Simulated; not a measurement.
(1) Predict a relaxed structure of Dy(fmdH)3 (C3H9DyN6), charge 0, sextet, at PBE-D4/def2-SVP.

## Answers

(1) 
```xyz
19

Dy   -0.024   -0.002    0.042
N    -0.325    1.712   -1.574
C     0.680    2.429   -1.073
N     1.278    1.982    0.030
H    -0.732    2.090   -2.431
H     1.015    3.376   -1.568
H     2.055    2.559    0.354
N    -0.558   -1.898   -1.283
C     0.720   -2.267   -1.362
N     1.617   -1.561   -0.675
H    -1.196   -2.460   -1.847
H     1.031   -3.139   -1.991
H     2.583   -1.874   -0.789
N    -1.984    0.304    1.331
C    -1.399   -0.163    2.433
N    -0.127   -0.548    2.342
H    -2.957    0.591    1.451
H    -1.956   -0.228    3.401
H     0.277   -0.903    3.210
```
The metal has 6 neighbours: N 2.37 Å, N 2.37 Å, N 2.37 Å, N 2.37 Å, N 2.37 Å, N 2.37 Å. This is one stationary point.

In the def2 sets Dy takes a core potential; there is no spin–orbit coupling. With an open 4f shell the SCF may have ended on a state above the lowest. The relaxation made no stability test and no search for a lower SCF solution. No other spin state of charge 0 was run.

Timing: the PBE-D4/def2-SVP relaxation behind this (19 atoms in its input) took 4.4 min of wall time on 4 threads of Intel Xeon at 2.8 GHz. Command: `dft run in.yaml --threads 4 --pin off --events-out ev --progress --plain --max-ram 6963MiB`. The host was shared, so the time is rough. The program was a development build.
